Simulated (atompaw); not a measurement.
## Pseudopotential generation for gallium: PAW (atompaw), PBE, scalar-relativistic.

The input file (atompaw 4.2.0.5):

```
Ga 31
GGA-PBE scalarrelativistic loggrid 1500 logderivrange -10 5 376
4 4 3 0 0 0
4 0 1.5
4 1 0
0 0 0
c
c
c
v
c
v
v
v
2
2.00 1.60 1.35 1.60
y
-0.95
n
n
y
-0.4
n
custom rrkj gramschmidtortho gaussian
bessel
2.00
2.00
1.10
2.00
0.65
0.65
PWSCFOUT
UPFDX 0.0125d0 UPFXMIN -7.d0 UPFZMESH 31.d0
END
```

Command:

```bash
atompaw < Ga.input > Ga.log
```

Output (summary file):

```
Completed calculations for Ga (AE)

 Exchange-correlation type: GGA, Perdew-Burke-Ernzerhof

 Radial integration grid is logarithmic
 r0 =   2.7104631E-04 h =   8.4024356E-03   n =      1500 rmax =   8.0000000E+01

 Scalar relativistic calculation

 AEatom converged in  29 iterations
   nz     =  31.00
   delta  =       7.667850687165E-17

 All Electron Orbital energies:
  n  l      occupancy      energy
  1  0      2.0000000E+00 -7.5293769E+02
  2  0      2.0000000E+00 -9.3813799E+01
  3  0      2.0000000E+00 -1.1926239E+01
  4  0      1.5000000E+00 -1.5505068E+00
  2  1      6.0000000E+00 -8.1799042E+01
  3  1      6.0000000E+00 -8.3055426E+00
  4  1      0.0000000E+00 -9.7612365E-01
  3  2      1.0000000E+01 -2.4423261E+00

 Total energy
   Total                    :    -3886.77061795305463

 ---
 Completed calculations for Ga (SC)

 Exchange-correlation type: GGA, Perdew-Burke-Ernzerhof

 Radial integration grid is logarithmic
 r0 =   2.7104631E-04 h =   8.4024356E-03   n =      1500 rmax =   8.0000000E+01

 Scalar relativistic calculation

 SCatom converged in   2 iterations
   nz     =  31.00
   delta  =       1.232626083604E-17

 Valence Electron Orbital energies:
  n  l      occupancy      energy
   4  0      1.5000000E+00 -1.5505068E+00
   3  1      6.0000000E+00 -8.3055426E+00
   4  1      0.0000000E+00 -9.7612365E-01
   3  2      1.0000000E+01 -2.4423261E+00

 Total energy
   Total                    :    -3886.77061795100553
   Valence                  :     -509.53328459848740

 PAW parameters:
       lmax =            2
         rc =    2.0001562672745261
        irc =         1061
   rc_shape =    1.6075783222921074
    rc_vloc =    1.3588643764659030
    rc_core =    1.6075783222921074
   Vloc: truncated form - Vps(r)=A.sin(qr)/r for r<rc
   Projector type: RRKJ pseudization + Gram-Schmidt ortho.
   Gaussian compensation charge shape with gausstol =   1.0000E-04

 Number of basis functions     6
 No.   n  nodes  l      Energy         Cp coeff         Occ
  1    4    3    0   -0.1550507E+01  0.1000000E+01  0.1500000E+01
  2  999    4    0   -0.9500000E+00  0.2105416E-02  0.0000000E+00
  3    3    1    1   -0.8305543E+01  0.1000000E+01  0.6000000E+01
  4    4    2    1   -0.9761236E+00  0.7329609E+00  0.0000000E+00
  5    3    0    2   -0.2442326E+01  0.1000000E+01  0.1000000E+02
  6  999    1    2   -0.4000000E+00  0.1123153E-01  0.0000000E+00

 Eigenvalues of overlap operator (in the basis of projectors):
    1        3.28772227E-01
    2        6.81802296E-01
    3        8.15753279E-01
    4        1.15951493E+00
    5        5.45459144E+00
    6        2.89082986E+01

 Orbital leakage outside PAW augmentation regions
   orb  is_core?  %out_of_sphere
   1 0    T           0.00
   2 0    T           0.00
   3 0    T           0.02
   4 0    F          52.40
   2 1    T           0.00
   3 1    F           0.09
   4 1    F          72.84
   3 2    F           2.05

 Summary of PAW energies
   Total valence energy     :   -509.53330937702799
   Smooth energy            :    342.36325518539729
   One center               :   -851.89656456242528
   Smooth kinetic           :    243.38787105474830
   Vloc energy              :     84.69761692452198
   Smooth exch-corr         :    -31.08137013674699
   One-center xc            :   -119.21702663266583
```

The run took about 2.9 s on one core of a shared server CPU.
